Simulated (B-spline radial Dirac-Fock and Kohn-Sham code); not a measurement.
Pa²⁷⁺: scattering cross sections and density moments

System: the Pa²⁷⁺ ion in the configuration [Kr] 4d10 4f14 5s2 5p2.

Model: configuration-average Dirac-Fock orbitals. Program: an atomic code on a B-spline grid.

| Property | Result |
| --- | --- |
| Sum of ⟨r⟩ | 16.92 bohr |
| Sum of ⟨r²⟩ | 6.935 bohr² |
| Sum of ⟨1/r⟩ | 744.12 per bohr |
| Langevin diamagnetic susceptibility | -5.49 × 10⁻⁶ cm³/mol |
| Lamb shielding (α²/3)Σ⟨1/r⟩ | 13210 ppm |

Coherent scattering is the Thomson cross section weighted by f₀², without anomalous dispersion; incoherent scattering is Klein-Nishina weighted by S. The Lamb formula is the non-relativistic shielding expression. Electron correlation is left out.

| hν (keV) | coherent (b) | incoherent (b) | incoherent per electron (b) |
| --- | --- | --- | --- |
| 5 | 2412 | 2.009 | 0.0314 |
| 8.0478 | 2043 | 4.203 | 0.0657 |
| 30 | 567.5 | 15.94 | 0.249 |
| 50 | 279.1 | 20.94 | 0.327 |
| 100 | 92.51 | 24.21 | 0.378 |
| 200 | 27.81 | 23.04 | 0.360 |
| 500 | 5.184 | 17.78 | 0.278 |
| 1000 | 1.371 | 13.29 | 0.208 |

Incoherent scattering overtakes coherent scattering between 200 and 500 keV.

Values without a named source are computed, but for edge energies of neutral atoms, which are taken from tables.
